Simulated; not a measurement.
Polarisability of the astatine ion At5+, [Hg], at imaginary frequency. All-electron calculation, scalar-relativistic Kohn-Sham, LB94 model potential, spin-unpolarised, spherical densities, finite nucleus; Fermi nuclear charge, rms radius 5.5391 fm. Program: a radial shooting solver on a logarithmic mesh with Libxc functionals. Response by self-consistent Sternheimer equations with the Hartree and adiabatic LDA kernel, the relativistic mass of each level held fixed and spin-orbit coupling left out.

w (hartree)  alpha1(iw) (bohr^3)  alpha2(iw) (bohr^5)
0.00266                    5.390                9.996
0.0143                     5.389                9.995
0.0360                     5.382                9.990
0.0697                     5.359                9.975
0.118                      5.301                9.935
0.186                      5.176                9.847
0.280                      4.937                9.665
0.413                      4.529                9.309
0.605                      3.927                8.649
0.892                      3.180                7.529
1.35                       2.388                5.886
2.12                       1.621                3.949
3.59                      0.9121                2.164
6.94                      0.3708               0.8549
17.5                     0.09296               0.1761

Static values: alpha1 = 5.390 bohr^3 (0.7988 angstrom^3; uncoupled 9.921), alpha2 = 9.996 bohr^5, alpha3 = 46.17 bohr^7. C6 = 26.82, C8 = 291.4, triple-dipole C9 = 96.63 atomic units. One-pole (London) frequency 4 C6 / (3 alpha1^2) = 1.231 hartree, against 2.875 for minus the highest occupied eigenvalue.

The run behind this took 0.97 s on one thread (processor not recorded).
